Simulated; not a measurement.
Q: Spin polarisation of the 5d3 shell in the tantalum ion Ta+. Start: [Xe] 4f14 5d(up 1.5, down 1.5) 6s(up 0.5, down 0.5); electrons of 5d are moved from spin down to spin up, other shells keep equal spins. Calculated with a radial shooting solver on a logarithmic mesh with Libxc functionals: non-relativistic Kohn-Sham, PBE, spin-polarised, spherical densities, point nucleus. Estimate the energy gained and the exchange splitting at a moment of 3 Bohr magnetons.

A: At moment 3 the spin-polarisation energy is -1.434 eV and the 5d exchange splitting 1.907 eV, that is 0.636 eV per Bohr magneton; E = -I m^2/4 would give I = 0.637 eV.

Two timed runs behind this took 0.19 s of wall time each, on one thread (processor not recorded).
